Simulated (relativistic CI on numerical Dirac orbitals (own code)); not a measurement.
**Cn XCVI: q coefficients and field-shift factors**

Computed by Dirac-Coulomb-Breit CI, KLI orbitals optimised for each configuration, derivatives by finite differences, unscaled Slater integrals, QED left out (own radial code, finite nucleus).

CI space (outside the closed core [Ne]): 3s2.3p5, 3s2.3p4.3d, 3s.3p6, 3s2.3p3.3d2, 3s.3p5.3d, 3p5.3d2, 3s.3p4.3d2, 3p6.3d. Levels of other configurations are missing.

With x = (α/α₀)² − 1 an excitation energy changes as ω = ω₀ + qx; K = 2q/ω₀ is the relative enhancement. Terms are leading LS components, so labels can repeat. The field-shift factor is F = δν/δ⟨r²⟩ for the transition from the lowest level.

Lowest level 3s2.3p5 2P°_3/2.

| Level | ω₀ (cm⁻¹) | q (cm⁻¹) | F (GHz/fm²) |
| --- | --- | --- | --- |
| 3s2.3p4.3d 2D_3/2 | 3352200 | 427600 | 843 |
| 3s2.3p4.3d 4D_5/2 | 3445893 | 415800 | 858 |
| 3s2.3p4.3d 2F_7/2 | 3452326 | 384600 | 866 |
| 3s2.3p4.3d 4P_1/2 | 3460539 | 433500 | 804 |
| 3s2.3p4.3d 2D_3/2 | 3764581 | 442200 | 904 |
| 3s2.3p3.3d2 4F°_3/2 | 6887011 | 883800 | 1810 |
| 3s2.3p3.3d2 2G°_7/2 | 6973375 | 845200 | 1830 |
| 3s2.3p3.3d2 2F°_5/2 | 6975943 | 870800 | 1790 |
| 3s2.3p3.3d2 4D°_1/2 | 6990086 | 889000 | 1750 |
| 3s2.3p3.3d2 2P°_3/2 | 7359242 | 931400 | 1830 |
| 3s2.3p4.3d 2F_7/2 | 7642754 | 4.925e+06 | 2050 |
| 3s2.3p4.3d 4F_9/2 | 7659503 | 4.909e+06 | 2090 |
| 3s2.3p4.3d 2P_1/2 | 7810772 | 4.974e+06 | 1880 |
| 3s2.3p4.3d 2D_5/2 | 8081733 | 4.972e+06 | 2080 |
| 3s2.3p4.3d 2P_3/2 | 8183014 | 4.985e+06 | 2090 |
| 3s2.3p4.3d 2D_5/2 | 8242995 | 4.987e+06 | 2030 |
| 3s2.3p3.3d2 4G°_9/2 | 11114811 | 5.349e+06 | 3010 |
| 3s2.3p3.3d2 4F°_7/2 | 11195001 | 5.372e+06 | 2980 |
| 3s2.3p3.3d2 2H°_11/2 | 11350289 | 5.326e+06 | 3030 |
| 3s2.3p3.3d2 2F°_5/2 | 11368404 | 5.401e+06 | 2950 |
| 3s2.3p3.3d2 4D°_3/2 | 11371221 | 5.419e+06 | 2910 |
| 3s2.3p3.3d2 4P°_1/2 | 11380778 | 5.419e+06 | 2930 |
| 3s2.3p3.3d2 4D°_5/2 | 11384528 | 5.421e+06 | 3000 |

At this charge energies of transitions that change n are usually good to better than 1 %, and those within a shell (Δn = 0) to a few per cent.

Problem. Which transition from the lowest level has the largest |K|?

Solution. 3s2.3p4.3d 2F_7/2 at 7642754 cm⁻¹, K = 1.29.
